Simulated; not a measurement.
A nudged elastic band was laid between two geometries of BBrH₂S (5 atoms, charge 0, multiplicity 1).

Level of theory: RKS PBE0-D4/def2-SVP.

```
movable images  : 9
climbing image  : yes
spring          : 5.0 eV/Å²
optimiser       : quadratic models (default)
start path      : through a guess of the saddle point
force threshold : 0.05 eV/Å
iteration limit : 60
end points      : relaxed
```

First end point:

```xyz
5
Properties=species:S:1:pos:R:3
B -0.540 -0.043 0.160
Br -0.839 -0.177 -1.719
S 1.064 0.151 0.896
H 1.798 0.163 -0.240
H -1.483 -0.094 0.903
```

Last end point:

```xyz
5
Properties=species:S:1:pos:R:3
B -0.457 0.024 1.235
Br 0.117 -0.126 -2.493
S 1.131 0.189 1.442
H 0.839 0.012 -1.269
H -1.629 -0.098 1.085
```

Question: Which bonds break or form, and what moves?

Answer: Bonds broken: B1–Br2, S3–H4. Bonds formed: Br2–H4. BBrH2S becomes BHS + BrH.

Question: What energy profile does the band end with?

Answer: The forces met the threshold. The highest image is number 5 of 0 to 10, 46.7 kcal/mol above the first end and 12.5 kcal/mol above the last; the last end lies 34.2 kcal/mol above the first. A vibrational analysis at the climbing image gives one clearly imaginary mode, 786i cm⁻¹: a first-order saddle point. The orbitals stay closed-shell, which can raise the energy where a bond breaks towards radicals; this wasn't checked here.

```
image  path coordinate (Å)  energy (kcal/mol)  B1–Br2 (Å)  S3–H4 (Å)  Br2–H4 (Å)
    0                 0.00                0.0        1.91       1.35        3.04
    1                 0.27                1.7        1.92       1.35        2.68
    2                 0.54                7.7        1.95       1.36        2.34
    3                 0.81               19.8        2.03       1.42        2.03
    4                 1.08               38.1        2.20       1.61        1.78
    5                 1.36               46.7        2.40       1.87        1.58
    6                 1.63               42.4        2.67       2.11        1.47
    7                 1.90               37.4        2.98       2.34        1.44
    8                 2.17               35.0        3.28       2.56        1.43
    9                 2.44               34.3        3.55       2.75        1.43
   10                 2.72               34.2        3.78       2.73        1.43
```

Question: What is the geometry of the highest image?

Answer: 
```xyz
5
Properties=species:S:1:pos:R:3
B -0.391 -0.004 0.614
Br -0.211 -0.117 -1.778
S 1.197 0.175 1.106
H 0.969 0.052 -0.748
H -1.564 -0.107 0.806
```

Question: What are the harmonic wavenumbers there?

Answer: 786i, 257, 349, 519, 677, 806, 1025, 1347, 2763 cm⁻¹.

Run time: 120 s on 2 threads of Arm Neoverse V1 (shared host), peak memory 0.15 GiB.
